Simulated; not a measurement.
CHO, doublet, at a GFN2-xTB geometry; SVWN5/6-31G* run with an electronic-structure code.

A correct input:

Input for the program:
Input:
```yaml
crystal:
  periodic: [false, false, false]
  atoms:
    - {symbol: C, position_ang: [0.05077793, 0.58558918, 0.01134278]}
    - {symbol: O, position_ang: [0.06582174, -0.59411259, -0.01340927]}
    - {symbol: H, position_ang: [-0.83124157, 1.23936563, 0.03921745]}
basis:
  gaussian:
    orbitals: 6-31G*
hamiltonian:
  xc: {name: SVWN5}
magnetization: {spin_polarized: true, initial_magnetization: 1}
```

It converges to -112.94485 Eh.

Edit:
Input:
```diff
 hamiltonian:
-  xc: {name: SVWN5}
+  xc: {name: SVW5}
 magnetization: {spin_polarized: true, initial_magnetization: 1}
```

Question: Predict the outcome of the edited job.

Answer: The functional is misspelt as SVW5. The program stops before any SCF cycle: `Error: YAML parse error: error: line 11 column 7: hamiltonian.xc: no functional is named "SVW5"; the names, which are not case-sensitive, are SVWN5, SPW92, PBE, PBE0, PBEsol, revPBE, revPBE0, RPBE, rPW86-PBE, HSE06, wPBEh, LC-wPBE, HISS, HF, BLYP, B3LYP, …` (the list goes on).

Edit:
```diff
 crystal:
-  periodic: [false, false, false]
   atoms:
```

Question: What does the program do after this edit?

Answer: periodic was left out. The program stops before any SCF cycle: `Error: YAML parse error: error: line 2 column 3: crystal: missing field 'lattice' (a structure is typed as 'lattice' and 'atoms', a molecule's as 'atoms' in Å alone, or read from a run's directory, 'checkpoint')`.

Edit:
```diff
   xc: {name: SVWN5}
-magnetization: {spin_polarized: true, initial_magnetization: 1}
+magnetization: {spin_polarized: true, initial_magnetization: 2}
```

Question: Predict the outcome of the edited job.

Answer: initial_magnetization was given the multiplicity, not the unpaired electrons. The program stops before any SCF cycle: `Error: a molecule whose nuclei and cores have a total charge of 15 cannot have a net charge of 0 together with 2 unpaired electrons`.

Edit:
```diff
 magnetization: {spin_polarized: true, initial_magnetization: 1}
+kpoints:
+  mp_grid: {grid: [1, 1, 1]}
```

Question: What happens when this is run?

Answer: A plane-wave key was typed in a Gaussian-basis run. The program stops before any SCF cycle: `Error: invalid value for 'basis.gaussian': such a run doesn't read kpoints; remove what it names`.
